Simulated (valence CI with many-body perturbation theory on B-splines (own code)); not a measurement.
# E1 transitions of Bh²⁴⁺

Computed by valence CI with perturbative core correlation (CI+MBPT): five valence electrons over a frozen Dirac-Fock core [Xe] 4f14 5d10, a basis of 7 s, 7 p, 7 d, 7 f, 4 g, 2 h functions for each j, with the one-electron correlation potential Σ1, the two-electron term Σ2, the three-electron term Σ3, Breit, model QED; selected CI, second order for the rest, scaled by the run's own slope (own B-spline code, finite nucleus).

No measured levels were compared; by estimate terms of the open shell hold to a few per cent of their energy, and close levels can change places; configurations with another count of f electrons can be misplaced by thousands of cm⁻¹. Core correlation moves these levels by up to 14000 cm⁻¹, and in measured spectra 5 to 20 % of such shifts remained as error; rates that hang on mixing are uncertain with them. Among the levels kept, up to 340 cm⁻¹ of a level comes from second order outside the variational space, and about a tenth of that is noise between levels of different J, which matters for small intervals. The start configuration was taken from a lighter ion of the sequence.

Lines 1 to 50 of 175 in falling wavelength, among levels below 132430 cm⁻¹, chosen from the strongest by gf and those to the six lowest levels. Wavelengths and rates use the calculated energies, so an error of 2000 cm⁻¹ moves a line at 2468 nm by 49 % and its rate by three times that or more. Electric multipoles are in the length gauge, E1 and E2 with the static RPA response of the core. Weak lines are less certain than strong ones. Lines between different terms over intervals too small for the method are left out, as are lines whose strength nearly cancels. The highest levels of a list are the least certain.

Levels are named by their leading jj configuration (3d3/2^4 stands for four electrons in 3d with j = 3/2), which in mixed levels can hold well under half, so a name can repeat and another be missing. Letters in brackets count levels of one name in rising energy.

```
λ vac (nm)                            Upper                            Lower   A (s⁻¹)  log gf  Branch %
      2468               (5f5/2^4 6s) J=3/2       (5f5/2^2 5f7/2 6s^2) J=1/2  4.57e+00   -5.78       0.0
      2300    (5f5/2^3 5f7/2 6s) J=13/2 [a]  (5f5/2 5f7/2^2 6s^2) J=11/2 [a]  4.47e+00   -5.30       0.4
      2192      (5f5/2 5f7/2^2 6s^2) J=17/2        (5f5/2^3 5f7/2 6s) J=17/2  9.53e-01   -5.91       0.1
      2120   (5f5/2 5f7/2^2 6s^2) J=9/2 [a]    (5f5/2^3 5f7/2 6s) J=11/2 [a]  1.37e+00   -6.04       0.0
      2114    (5f5/2^3 5f7/2 6s) J=15/2 [b]  (5f5/2 5f7/2^2 6s^2) J=13/2 [b]  2.55e+00   -5.56       0.0
      2109     (5f5/2^3 5f7/2 6s) J=7/2 [a]       (5f5/2 5f7/2^2 6s^2) J=7/2  7.56e-01   -6.39       0.0
      2046       (5f5/2 5f7/2^2 6s^2) J=5/2     (5f5/2^3 5f7/2 6s) J=3/2 [a]  9.63e-01   -6.44       0.0
      1821     (5f5/2^3 5f7/2 6s) J=5/2 [a]   (5f5/2 5f7/2^2 6s^2) J=3/2 [a]  1.12e+00   -6.47       0.0
      1534   (5f5/2^2 5f7/2 6s^2) J=7/2 [c]     (5f5/2^3 5f7/2 6s) J=7/2 [a]  4.22e+00   -5.92       0.3
      1526       (5f5/2 5f7/2^2 6s^2) J=5/2     (5f5/2^3 5f7/2 6s) J=7/2 [a]  9.36e+00   -5.71       0.5
      1400               (5f5/2^4 6s) J=7/2   (5f5/2^2 5f7/2 6s^2) J=9/2 [a]  2.57e+00   -6.22       2.5
      1326  (5f5/2 5f7/2^2 6s^2) J=13/2 [b]    (5f5/2^3 5f7/2 6s) J=15/2 [a]  1.12e+01   -5.38       1.0
      1250               (5f5/2^4 6s) J=5/2   (5f5/2^2 5f7/2 6s^2) J=3/2 [b]  1.40e+02   -4.71       0.1
      1242               (5f5/2^4 6s) J=5/2   (5f5/2^2 5f7/2 6s^2) J=5/2 [b]  4.14e+01   -5.24       0.0
      1188  (5f5/2^2 5f7/2 6s^2) J=11/2 [b]               (5f5/2^4 6s) J=9/2  2.80e+00   -6.15       1.5
      1113     (5f5/2^3 5f7/2 6s) J=3/2 [b]       (5f5/2 5f7/2^2 6s^2) J=1/2  7.91e+01   -5.23       0.0
      1079     (5f5/2^3 5f7/2 6s) J=5/2 [a]       (5f5/2 5f7/2^2 6s^2) J=7/2  6.83e+00   -6.15       0.0
      1040               (5f5/2^4 6s) J=9/2   (5f5/2^2 5f7/2 6s^2) J=7/2 [a]  8.52e+01   -4.86       1.1
     974.8       (5f5/2 5f7/2^2 6s^2) J=1/2     (5f5/2^3 5f7/2 6s) J=3/2 [a]  9.32e+01   -5.58       3.0
     917.3   (5f5/2^2 5f7/2 6s^2) J=7/2 [b]               (5f5/2^4 6s) J=7/2  3.52e+00   -6.45       0.3
     845.9     (5f5/2^3 5f7/2 6s) J=5/2 [b]   (5f5/2 5f7/2^2 6s^2) J=3/2 [a]  1.20e+01   -6.11       0.1
     770.6     (5f5/2^3 5f7/2 6s) J=7/2 [c]       (5f5/2 5f7/2^2 6s^2) J=5/2  1.62e+02   -4.94       0.2
     768.8     (5f5/2^3 5f7/2 6s) J=7/2 [c]   (5f5/2^2 5f7/2 6s^2) J=7/2 [c]  5.93e+00   -6.38       0.0
     737.0     (5f5/2^3 5f7/2 6s) J=7/2 [b]       (5f5/2 5f7/2^2 6s^2) J=7/2  5.75e+00   -6.43       0.0
     718.0     (5f5/2^3 5f7/2 6s) J=9/2 [b]       (5f5/2 5f7/2^2 6s^2) J=7/2  1.74e+02   -4.87       0.9
     715.8   (5f5/2^2 5f7/2 6s^2) J=7/2 [c]     (5f5/2^3 5f7/2 6s) J=9/2 [a]  3.88e+01   -5.62       2.8
     711.0   (5f5/2^2 5f7/2 6s^2) J=9/2 [b]               (5f5/2^4 6s) J=9/2  3.02e+01   -5.64      12.0
     707.2   (5f5/2 5f7/2^2 6s^2) J=3/2 [b]     (5f5/2^3 5f7/2 6s) J=5/2 [a]  2.33e+01   -6.16       0.5
     696.6     (5f5/2^3 5f7/2 6s) J=3/2 [b]       (5f5/2 5f7/2^2 6s^2) J=5/2  2.50e+01   -6.14       0.0
     676.5    (5f5/2^3 5f7/2 6s) J=11/2 [b]  (5f5/2 5f7/2^2 6s^2) J=11/2 [a]  1.84e+02   -4.82       0.8
     646.7       (5f5/2 5f7/2^2 6s^2) J=1/2         (5f5/2^3 5f7/2 6s) J=1/2  2.06e+02   -5.59       6.6
     641.1     (5f5/2^3 5f7/2 6s) J=5/2 [b]       (5f5/2 5f7/2^2 6s^2) J=7/2  1.01e+01   -6.43       0.1
     616.8     (5f5/2^3 5f7/2 6s) J=7/2 [b]   (5f5/2 5f7/2^2 6s^2) J=9/2 [a]  2.50e+01   -5.94       0.1
     611.9               (5f5/2^4 6s) J=5/2   (5f5/2^2 5f7/2 6s^2) J=7/2 [b]  7.68e+01   -5.59       0.1
     603.5     (5f5/2^3 5f7/2 6s) J=9/2 [b]   (5f5/2 5f7/2^2 6s^2) J=9/2 [a]  5.33e+02   -4.54       2.8
     594.4     (5f5/2^3 5f7/2 6s) J=9/2 [a]   (5f5/2^2 5f7/2 6s^2) J=9/2 [b]  7.60e+01   -5.40       0.1
     588.1   (5f5/2 5f7/2^2 6s^2) J=3/2 [b]     (5f5/2^3 5f7/2 6s) J=3/2 [a]  4.05e+01   -6.08       0.9
     561.4    (5f5/2^3 5f7/2 6s) J=11/2 [a]  (5f5/2^2 5f7/2 6s^2) J=11/2 [b]  6.91e+01   -5.41       3.5
     547.3       (5f5/2 5f7/2^2 6s^2) J=7/2               (5f5/2^4 6s) J=5/2  1.59e+01   -6.24       0.6
     524.6               (5f5/2^4 6s) J=9/2   (5f5/2^2 5f7/2 6s^2) J=9/2 [a]  3.89e+02   -4.79       5.2
     510.9    (5f5/2^3 5f7/2 6s) J=11/2 [b]   (5f5/2 5f7/2^2 6s^2) J=9/2 [a]  4.16e+01   -5.71       0.2
     508.1        (5f5/2^3 5f7/2 6s) J=17/2      (5f5/2 5f7/2^2 6s^2) J=15/2  5.47e+02   -4.42       5.5
     496.5    (5f5/2^3 5f7/2 6s) J=13/2 [a]  (5f5/2 5f7/2^2 6s^2) J=13/2 [a]  1.05e+02   -5.27       8.6
     487.2   (5f5/2 5f7/2^2 6s^2) J=9/2 [b]    (5f5/2^3 5f7/2 6s) J=11/2 [a]  1.09e+01   -6.41       0.5
     481.1    (5f5/2^3 5f7/2 6s) J=13/2 [b]  (5f5/2 5f7/2^2 6s^2) J=11/2 [a]  3.78e+02   -4.74       2.7
     457.2     (5f5/2^3 5f7/2 6s) J=3/2 [b]   (5f5/2 5f7/2^2 6s^2) J=3/2 [a]  1.94e+02   -5.61       0.1
     453.5   (5f5/2 5f7/2^2 6s^2) J=3/2 [a]               (5f5/2^4 6s) J=5/2  1.51e+02   -5.73       4.9
     450.3   (5f5/2 5f7/2^2 6s^2) J=3/2 [b]         (5f5/2^3 5f7/2 6s) J=1/2  6.96e+01   -6.07       1.6
     445.1     (5f5/2^3 5f7/2 6s) J=9/2 [a]  (5f5/2^2 5f7/2 6s^2) J=11/2 [b]  3.18e+02   -5.02       0.6
     437.4    (5f5/2^3 5f7/2 6s) J=13/2 [b]      (5f5/2 5f7/2^2 6s^2) J=15/2  4.59e+02   -4.73       3.3
```

Task: How does gf follow from A for the line at 508.1 nm?

Result: gf = 1.4992 × (2J+1)_upper × A / σ², with σ = 19681 cm⁻¹ and 2J+1 = 18: gf = 3.81e-05.

The calculation behind this took 24 min (wall time) on one thread of Intel Xeon at 2.3 GHz. The host was shared with other jobs.
